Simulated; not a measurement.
Reactions of AlF₂H₃OSi (`[F][Al]([F])[O][SiH3]`).

Isolated molecules relaxed with PBE0-D4/def2-TZVP; ΔE leaves out vibrations. CCSD(T)/CBS adds triple-zeta CCSD(T) − MP2 to the extrapolated MP2 energy (def2 sets, frozen cores). This one scheme is used for every species, atoms too. Functionals use def2-TZVPP. B3LYP here is the variant with VWN-RPA as its local correlation; programs differ in this. No spin–orbit coupling; open shells (•) take unrestricted orbitals. Spin–orbit coupling would lower the free atoms: a little for Al, F, O, Si. Elements past krypton have def2 core potentials. Bonds to I, Sn are less sure, by a few kJ/mol each and by 10 to 20 or more in all where they break to atoms, as the def2 sets lack core-valence functions. Each species was taken in one conformer, which may not be the lowest.

```
                                                                           reaction  CCSD(T)/CBS(def2) (kJ/mol)
      `[F][Al]([F])[O][SiH3]` + `O[SiH2]F` → `O[SiH](F)[SiH3]` + `[OH][Al]([F])[F]`                           ?
                      `[F][Al]([F])[O][SiH3]` + NH₃ → `[NH2][Al]([F])[F]` + silanol                          63
                     `[F][Al]([F])[O][SiH3]` + H₂O → `[OH][Al]([F])[O][SiH3]` + H–F                          45
                           `[F][Al]([F])[O][SiH3]` + H₂ → `[F][AlH][O][SiH3]` + H–F                         153
                             `[F][Al]([F])[O][SiH3]` + H₂ → `[F][AlH][F]` + silanol                           ?
                         `[F][Al]([F])[O][SiH3]` + HI → `[F][Al]([F])[I]` + silanol                           ?
                     `[F][Al]([F])[O][SiH3]` + CH₃OH → `C[O][Al]([F])[F]` + silanol                          27
`[F][Al]([F])[O][SiH3]` + `[OH][Sn][OH]` → `[OH][Sn][O][SiH3]` + `[OH][Al]([F])[F]`                           1
                   `[F][Al]([F])[O][SiH3]` + CH₃OH → `C[O][Al]([F])[O][SiH3]` + H–F                          47
                             `[F][Al]([F])[O][SiH3]` → Al• + 2 F• + 3 H• + O• + Si•                        3127
```

(1) Fill in the missing values. (Estimate.)

Largest T1 diagnostic: 0.018, for Al•.

## Answers

(1) Computed: `[F][Al]([F])[O][SiH3]` + `O[SiH2]F` → `O[SiH](F)[SiH3]` + `[OH][Al]([F])[F]`: +118.1 kJ/mol; `[F][Al]([F])[O][SiH3]` + H₂ → `[F][AlH][F]` + silanol: +132.9 kJ/mol; `[F][Al]([F])[O][SiH3]` + HI → `[F][Al]([F])[I]` + silanol: +9.7 kJ/mol.

Wall-clock times of runs on species here (2 to 12 atoms): PBE0-D4/def2-TZVPP single point (20 runs), 0.05 to 4.8 s each on 2 to 4 threads, plus one NVIDIA H100 GPU for one of the runs; CCSD(T)/def2-TZVPP single point (20 runs), 0.1 s to 2.3 min each on 2 to 4 threads, plus one NVIDIA H100 GPU for 4 of the runs; PBE0-D4/def2-TZVP relaxation (20 runs), 0.15 s to 7.6 min each on 2 to 4 threads, plus one NVIDIA H100 GPU for one of the runs; PBE0-D4/def2-TZVP vibrational analysis (19 runs), 0.15 s to 5 min each on 2 to 4 threads. They ran on various AMD EPYC and Arm Neoverse processors (where recorded). Some hosts and some GPUs were shared, so the times are rough. The program was a development build.
